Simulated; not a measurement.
The nuclear charge of the radon ion Rn+ is varied continuously with 85 electrons held in [Hg] 6p5. Method: scalar-relativistic Kohn-Sham, PBEsol, spin-unpolarised, spherical densities, finite nucleus; Fermi nuclear charge, rms radius 5.6915 fm; computed with a radial shooting solver on a logarithmic mesh with Libxc functionals. By the Hellmann-Feynman theorem dE/dZ = E(electron-nucleus)/Z, the electronic potential at the nucleus (averaged over a nucleus of fixed radius). The scalar-relativistic energy here is not variational (the density holds large components alone), so the two differ by a part that grows with Z.

\begin{tabular}{lrrrrr}
Z & E (hartree) & E(electron-nucleus)/Z (hartree) & HOMO & e(HOMO) (eV) & <r> HOMO (bohr) \\ \hline
85.5 & -23195.6543 & -679.911 & 6p & -11.122 & 2.470 \\
86 & -23540.9085 & -686.291 & 6p & -15.988 & 2.343 \\
86.5 & -23889.4471 & -692.699 & 6p & -21.247 & 2.236 \\
87 & -24241.2858 & -699.136 & 6p & -26.867 & 2.144 \\
\end{tabular}

The central difference of E at Z = 86 is -693.793 hartree, to compare with the third column; the second derivative is -13.1 hartree.

Timing: 4 timed runs behind this took 0.26 to 0.28 s of wall time each, on one thread (processor not recorded).
